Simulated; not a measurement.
A set of 12 reactions (ligand exchange), with CCSD(T)/CBS values in kJ/mol:

```tsv
reaction	ΔE
`OBB(F)[SiH3]` + NH₃ → `NB(F)[SiH3]` + `BO`	-170.5
`C=CC[Te][Hf]([Cl])([Cl])[Cl]` + H–F → `[F][Hf]([Cl])([Cl])[Cl]` + `C=CC[TeH]`	-42.4
`F[SiH2]N[SiH](F)F` + `C=N` → `C=N[SiH2]F` + `N[SiH](F)F`	25.0
`[AlH2][CH]1C[SiH2]1` + HI → `[AlH2][I]` + `C1C[SiH2]1`	-131.3
`C[O][SnH2][OH]` + H₂Se → `[OH][SnH2][SeH]` + CH₃OH	-64.2
`C[Si]([SiH3])(Cl)Cl` + NH₃ → `C[Si](N)(Cl)Cl` + SiH₄	-67.4
`P[SiH2][GaH2]` + `B/C=C/O` → `B/C=C\O[SiH2][GaH2]` + PH₃	-28.2
`C[O][SnH3]` + `CSS` → `CS[S][SnH3]` + CH₃OH	-50.1
`CC1=C[SiH]1[AlH2]` + `BN` → `B[NH][AlH2]` + `CC1=C[SiH2]1`	-72.6
`[Br][Al]1[CH2][CH2]1` + HI → `[I][Al]1[CH2][CH2]1` + HBr	2.5
`[SiH3]Br` + `S[CH2][GeH3]` → `[SiH3]S[CH2][GeH3]` + HBr	35.5
`[OH][GeH]([OH])[GeH3]` + HCl → `[OH][GeH]([OH])[Cl]` + GeH₄	-62.8
```

Isolated molecules relaxed with PBE0-D4/def2-TZVP; ΔE leaves out vibrations. CCSD(T)/CBS adds triple-zeta CCSD(T) − MP2 to the extrapolated MP2 energy (def2 sets, frozen cores). This one scheme is used for every species. Double bonds are as drawn, so ΔE can hold a change between cis and trans. DFT in def2-TZVPP. B3LYP here is the variant with VWN-RPA as its local correlation; programs differ in this. Elements past krypton have def2 core potentials. For Br, Ga, Ge, Hf, I, Se, Sn, Te outer-core shells are correlated without core-valence functions, which leaves a few kJ/mol of doubt a bond. Scalar relativity is left out up to krypton. Each species was taken in one conformer, which may not be the lowest.

Question: Give the mean, mean absolute and largest difference (level minus CCSD(T)/CBS, kJ/mol) for: r2SCAN-D4, PBE0-D4, B3LYP-D4, ωB97X-V, ωB97M-V, PBE0, B3LYP, HF/def2-TZVPP, SCS-MP2/def2-TZVPP, CCSD(T)/def2-TZVPP, HF/def2-QZVPP, MP2/def2-QZVPP, HF/CBS(def2), MP2/CBS(def2). (Estimate.)

Answer: the program gave:
| level | mean | mean absolute | largest |
| --- | --- | --- | --- |
| r2SCAN-D4 | -1.3 | 5.3 | -22.4 |
| PBE0-D4 | 1.5 | 6.3 | 16.1 |
| B3LYP-D4 | -2.5 | 4.8 | -28.1 |
| ωB97X-V | -2.2 | 5.0 | -30.8 |
| ωB97M-V | -3.0 | 4.9 | -20.1 |
| PBE0 | 0.0 | 7.5 | -24.9 |
| B3LYP | -5.1 | 8.5 | -59.2 |
| HF/def2-TZVPP | -12.8 | 17.6 | -65.0 |
| SCS-MP2/def2-TZVPP | -2.5 | 4.6 | -9.5 |
| CCSD(T)/def2-TZVPP | 0.5 | 2.5 | 4.8 |
| HF/def2-QZVPP | -13.0 | 18.2 | -67.6 |
| MP2/def2-QZVPP | -1.2 | 5.4 | 25.6 |
| HF/CBS(def2) | -13.0 | 18.3 | -68.0 |
| MP2/CBS(def2) | -1.3 | 5.9 | 27.1 |

The largest T1 diagnostic in the set is 0.015, for `OBB(F)[SiH3]` (customary mark 0.02).

CCSD(T)/CBS is a level of theory with its own doubt, and the functionals carry their triple-zeta basis error, so these figures describe this set and don't rank the functionals.

Wall-clock times of runs on species here (2 to 14 atoms): PBE0-D4/def2-TZVPP single point (44 runs), 0.15 to 7 s each on 2 to 4 threads, plus one NVIDIA H100 GPU for 2 of the runs; wB97X-V/def2-TZVPP single point (44 runs), 0.4 to 15 s each on 2 to 4 threads, plus one NVIDIA H100 GPU for 2 of the runs; MP2/def2-QZVPP single point (26 runs), 5.5 to 37 s each on 2 to 4 threads, plus one NVIDIA H100 GPU for 4 of the runs; PBE0-D4/def2-TZVP vibrational analysis (40 runs), 1.2 s to 4.4 min each on 2 to 4 threads, plus one NVIDIA H100 GPU for 2 of the runs. They ran on various AMD EPYC, Arm Neoverse and Intel Xeon processors (where recorded). Some hosts and some GPUs were shared, and the program was a development build.
